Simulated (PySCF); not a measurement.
Molfile (atoms numbered from 1):
```
C5H3F2N
     RDKit          3D

 11 11  0  0  0  0  0  0  0  0999 V2000
    2.5244    0.9687    0.2277 F   0  0  0  0  0  0  0  0  0  0  0  0
    1.3384    0.3799    0.1547 C   0  0  0  0  0  0  0  0  0  0  0  0
    1.2410   -1.0034    0.2972 C   0  0  0  0  0  0  0  0  0  0  0  0
    0.0735   -1.6309    0.2291 N   0  0  0  0  0  0  0  0  0  0  0  0
   -1.0335   -0.9291    0.0210 C   0  0  0  0  0  0  0  0  0  0  0  0
   -1.0022    0.4564   -0.1273 C   0  0  0  0  0  0  0  0  0  0  0  0
   -2.1291    1.1228   -0.3351 F   0  0  0  0  0  0  0  0  0  0  0  0
    0.2012    1.1450   -0.0620 C   0  0  0  0  0  0  0  0  0  0  0  0
    2.1448   -1.5963    0.4710 H   0  0  0  0  0  0  0  0  0  0  0  0
   -1.9889   -1.4611   -0.0354 H   0  0  0  0  0  0  0  0  0  0  0  0
    0.2491    2.2288   -0.1763 H   0  0  0  0  0  0  0  0  0  0  0  0
  1  2  1  0
  2  3  1  0
  3  4  2  0
  4  5  1  0
  5  6  2  0
  6  7  1  0
  6  8  1  0
  8  2  2  0
  3  9  1  0
  5 10  1  0
  8 11  1  0
M  END
```

All values are calculated (PySCF 2.14.0 with density-fitted response routines): geometry: PBE0-D3(BJ)/def2-SVP, B3LYP/pcJ-1 coupling constants (spin–dipole term only in couplings to heteroatoms), HF/pcSseg-2 with gauge-including orbitals. Gas phase, a single conformation, non-relativistic, equivalent nuclei averaged.

References, each an isolated molecule treated in the same way: TMS for $^{1}$H (σref 31.68).

The spectrum was simulated from the full spin Hamiltonian at 300 MHz with 1.2 Hz Lorentzian lines, from shifts rounded to 0.01 ppm and J to 0.1 Hz, couplings under 1 Hz left out.

Question: List the maxima of its $^{1}$H spectrum with integrals.

Answer: 
Maxima in ppm (height), grouped by integral:
2H: 8.704 (99), 8.696 (100)
1H: 7.608 (7), 7.600 (13), 7.592 (7), 7.578 (14), 7.570 (25), 7.562 (13), 7.548 (7), 7.540 (13), 7.532 (7)

Question: Summarise it as multiplets with assignments.

Answer: $^{1}$H NMR (300 MHz, computed): δ 8.70 (d, J = 2.4 Hz, 2H, H9/H10), 7.57 (tt, J = 9.1, 2.4 Hz, 1H, H11). These are first-order names; overlap and second-order distortion can hide them in the list.

Multiplet labels drop couplings under 1 Hz and merge nearly equal ones.

Wall time of the runs with 11 atoms in the input: HF/pcSseg-2 NMR shielding, 24 s; B3LYP/pcJ-1 indirect spin-spin coupling, 36 s. They ran on one thread (processor not recorded). Each time covers all that its run computed.
